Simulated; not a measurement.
Species: the chromium ion Cr9+. Configuration: [Ne] 3s2 3p3.

Method: non-relativistic Kohn-Sham, PBE, spin-polarised, spherical densities, point nucleus; open shells are filled with parallel spins first; computed with a radial shooting solver on a logarithmic mesh with Libxc functionals.

Energy parts (eV):
total: -27593.870
kinetic: 27578.658
electron-nucleus: -62254.301
Hartree: 8226.434
exchange-correlation: -1144.662

Orbitals (lengths in bohr, moments of r in powers of bohr; r(max) is where P^2 peaks):
| orbital | occ. | eigenvalue (eV) | <1/r> | <r^4> | r(max) |
|---|---|---|---|---|---|
| 1s up | 1 | -6055.205 | 23.52 | 0.00007807 | 0.04224 |
| 1s down | 1 | -6053.466 | 23.52 | 0.00007801 | 0.04224 |
| 2s up | 1 | -874.1301 | 5.003 | 0.01823 | 0.2455 |
| 2s down | 1 | -872.6666 | 5.004 | 0.01806 | 0.2457 |
| 2p up | 3 | -776.6086 | 4.947 | 0.01381 | 0.1981 |
| 2p down | 3 | -774.5034 | 4.945 | 0.01370 | 0.1984 |
| 3s up | 1 | -258.3378 | 1.766 | 0.8114 | 0.7366 |
| 3s down | 1 | -250.1466 | 1.758 | 0.8390 | 0.7367 |
| 3p up | 3 | -229.0523 | 1.691 | 0.8867 | 0.7324 |
| 3p down | 0 | -221.0498 | 1.683 | 0.9245 | 0.7326 |

The highest occupied level is 3p up at -229.05 eV. The electron density at the nucleus is 9362 e/bohr^3. The density falls to 0.001 e/bohr^3 at r = 1.95 bohr. Virial ratio -V/T = 2.00055. The spin density at the nucleus is -0.707 e/bohr^3 (1s -1.544, 2s 0.253, 3s 0.584), a Fermi contact field of -37.1 T. Summed over all electrons, <r^2> = 4.463 bohr^2, which gives a Langevin (diamagnetic) susceptibility term of -3.53 x 10^-6 cm^3/mol.

Time and hardware: the calculation behind this took 0.23 s (wall time) on one thread (processor not recorded).
